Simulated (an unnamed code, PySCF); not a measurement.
Gas-phase reaction R1 + 2 R2 → P1, each structure at its B3LYP-D3(BJ)/def2-TZVP stationary point, reached from a drawn start (curvature not checked).
R1, O2V (SMILES [O]=[V]=[O]) (charge 0, multiplicity 2):
```tsv
atom	x (Å)	y (Å)	z (Å)
V	0.0039	0.0052	-0.5699
O	1.3621	-0.0062	0.2942
O	-1.3659	0.0010	0.2757
```
P1, H4O4V (SMILES [OH][V]([OH])([OH])[OH]) (charge 0, multiplicity 2):
```tsv
atom	x (Å)	y (Å)	z (Å)
V	0.0002	-0.0002	-0.0018
O	0.9180	1.1214	1.0425
H	1.6821	0.8019	1.5389
O	1.1344	-1.0977	-0.8389
H	0.8194	-1.9404	-1.1896
O	-0.9258	0.9332	-1.2112
H	-0.5339	1.7155	-1.6194
O	-1.1259	-0.9576	1.0015
H	-1.9685	-0.5761	1.2782
```
R2, H2O (SMILES O) (charge 0, multiplicity 1):
```json
[
 {"atom": "O", "x (Å)": "0.0000", "y (Å)": "0.0000", "z (Å)": "0.3896"},
 {"atom": "H", "x (Å)": "0.0000", "y (Å)": "0.7650", "z (Å)": "-0.1949"},
 {"atom": "H", "x (Å)": "0.0000", "y (Å)": "-0.7650", "z (Å)": "-0.1949"}
]
```

| level | reaction energy (kcal/mol) | cost |
|---|---|---|
| HF/def2-SVP | -108.61 | - |
| PBE-D3(BJ)/def2-TZVPP | -96.30 | ×1 |
| PBE-D4/def2-TZVPP | -96.40 | ×1 |
| BLYP-D4/def2-TZVPP | -95.34 | ×1 |
| r2SCAN-D3(BJ)/def2-TZVPP | -105.66 | ×2 |
| B97M-V/def2-TZVPP | -105.75 | ×4 |
| BHLYP-D3(BJ)/def2-TZVPP | -118.80 | ×3 |
| BHLYP-D4/def2-TZVPP | -118.26 | ×3 |
| CAM-B3LYP/def2-TZVPP | -108.17 | ×2 |
| CAM-B3LYP-D3(BJ)/def2-TZVPP | -110.11 | ×2 |
| MP2/CBS(def2-TZVPP, def2-QZVPP) | -181.24 | - |
| SCS-MP2/def2-SVP | -176.52 | - |
| CCSD(T)/def2-TZVPP | -105.24 | ×200* |
| MP2/CBS(def2-TZVPP, def2-QZVPP) + ΔCCSD(T)/def2-TZVPP | -107.28 | ×200* |

P less R. No zero-point or thermal terms; singlets are restricted closed shells; open shells are unrestricted; no spin–orbit coupling. One arrangement of each flexible species, with no search for the lowest. The spin states of the d-block species are the ones drawn and need not be the lowest.

Correlated levels freeze the cores. CBS(a, b) extrapolates the correlation energy as X⁻³ and adds the Hartree–Fock energy of set b.

Doubts at one or more of the structures used: a spin-contaminated determinant (HF/def2-SVP, MP2/CBS(def2-TZVPP, def2-QZVPP), SCS-MP2/def2-SVP, CCSD(T)/def2-TZVPP, MP2/CBS(def2-TZVPP, def2-QZVPP) + ΔCCSD(T)/def2-TZVPP); T1 above 0.05 (CCSD(T)/def2-TZVPP, MP2/CBS(def2-TZVPP, def2-QZVPP) + ΔCCSD(T)/def2-TZVPP); a doubt about the state reached (CCSD(T)/def2-TZVPP, MP2/CBS(def2-TZVPP, def2-QZVPP) + ΔCCSD(T)/def2-TZVPP).

Codes used: unnamed code (Gaussian basis) for Hartree–Fock, density functionals and correlated methods; PySCF for the D3/D4 terms. Each number belongs to the level named beside it.

Costs are rough ratios of core time to PBE/def2-TZVPP (about 40 s over the structures, on one shared machine); a dash marks a level with no comparable run of its own. A star marks coupled-cluster runs past 200 virtual orbitals, where the program's memory plan changes under this machine's limit, so their costs aren't comparable with smaller runs.

The unnamed code is a first-principles code.
